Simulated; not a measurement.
Process, species as SMILES: FC(F)(F)C(Cl)Cl → F atom + F[C](F)C(Cl)Cl (the C-F bond at the site shown breaks; other sites are not compared here)
Each molecule is optimised on its own at B3LYP-D3(BJ)/def2-TZVP, one conformer each, not searched for the lowest.

Wanted: bond dissociation energy (electronic energy difference), in eV. Correlated levels leave the core frozen unless marked. UHF or UKS for open shells. Spin-orbit coupling is left out. Non-relativistic. CBS marks a two-point X^-3 extrapolation of the correlation energy; Hartree-Fock from the larger set. The bracket is a focal-point correction in the basis named.

```json
[
 {"level": "HF/6-31G", "program": "unnamed code", "bond dissociation energy (eV)": "2.76"},
 {"level": "PBE0/STO-3G", "program": "unnamed code", "bond dissociation energy (eV)": "4.44"},
 {"level": "r2SCANh-D4/def2-TZVPD", "program": "unnamed code + dftd4", "bond dissociation energy (eV)": "5.21"},
 {"level": "LC-wPBE-D4/def2-TZVPD", "program": "unnamed code + dftd4", "bond dissociation energy (eV)": "5.41"}
]
```

### Question
Predict the RI-MP2/CBS(cc-pV(T+d)Z,cc-pV(Q+d)Z)+[CCSD(T)-MP2]/cc-pV(T+d)Z result.

### Answer
5.55 eV, so LC-wPBE-D4/def2-TZVPD differs from it by -0.14 eV.
